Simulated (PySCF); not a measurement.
A PySCF script (with the pyscf-properties extension) for the NMR shieldings of SMILES CC[Si]([SiH3])([SiH3])[SiH2]Br, C₂H₁₃BrSi₄, on a GFN2-xTB geometry:

```python
import basis_set_exchange as bse
import numpy as np
from pyscf import gto, dft
from pyscf.prop import nmr

atoms = """
C    -1.125882   -2.147459   -0.472430
C    -1.409408   -0.652050   -0.496320
Si    0.070096    0.424254    0.105774
Si   -0.560600    2.673660   -0.140155
Si    0.620048   -0.239346    2.293981
Si    1.797652   -0.088235   -1.392016
Br    3.551257    1.153826   -0.725137
H    -0.851645   -2.470661    0.530314
H    -0.308107   -2.398249   -1.146840
H    -2.000736   -2.717289   -0.783128
H    -2.269199   -0.445429    0.143281
H    -1.706102   -0.360869   -1.506339
H     0.521971    3.552332    0.295465
H    -0.873500    3.012214   -1.532646
H    -1.751840    2.992685    0.650654
H     1.318074   -1.529148    2.336615
H    -0.581200   -0.386508    3.122136
H     1.488312    0.752723    2.925224
H     1.674040    0.309831   -2.794753
H     2.391620   -1.425604   -1.416717
"""
names = dict.fromkeys(["C", "Si", "Br", "H"], "pcSseg-1")
basis = {el: gto.basis.parse(bse.get_basis(n, elements=[el], fmt="nwchem")) for el, n in names.items()}
mol = gto.M(atom=atoms, basis=basis, charge=0, verbose=0)
mf = dft.RKS(mol, xc="PBE0")
mf.grids.level = 2
mf.grids.alignment = dft.numint.BLKSIZE   # the property module wants whole blocks of grid points
mf.conv_tol = 1e-9
mf.kernel()

calc = nmr.RKS(mf)   # GIAO
C = mf.mo_coeff
Co = C[:, mf.mo_occ > 0]
resp = mf.gen_response(singlet=True, hermi=2)
def vind(x):   # induced exchange potential for any number of trial vectors
    d = np.einsum("pi,xij,qj->xpq", C, 2 * x.reshape(-1, C.shape[1], Co.shape[1]), Co, optimize=True)
    return np.einsum("xpq,pi,qj->xij", resp(d - d.transpose(0, 2, 1)), C, Co, optimize=True).ravel()
mo1, _ = nmr.rhf.solve_mo1(calc, with_cphf=vind)
sigma = calc.kernel(mo1)
for i, s in enumerate(sigma):   # ppm
    print("%2d %-2s %9.2f" % (i, mol.atom_pure_symbol(i), np.trace(s) / 3))
```

Question: What does it print?

Answer: 
```
 0 C     170.20
 1 C     177.90
 2 Si    423.38
 3 Si    458.75
 4 Si    460.23
 5 Si    380.11
 6 Br   2887.41
 7 H      30.69
 8 H      30.93
 9 H      30.14
10 H      30.93
11 H      30.85
12 H      28.00
13 H      28.05
14 H      28.16
15 H      27.85
16 H      28.14
17 H      28.05
18 H      26.20
19 H      26.01
```

These numbers come from an equivalent density-fitted implementation of the same equations, which agrees with the script to about 0.01 ppm for H and up to a few tenths of a ppm for heavy atoms, so last digits may differ.

Relativistic effects, spin–orbit coupling among them, are left out; they matter for Br and for the light atoms bonded to it.

Size and cost of the density-fitted run: 236 basis functions, 90 s wall time on 1 thread of an Arm Neoverse N1, shared host; peak memory 1.1 GiB.
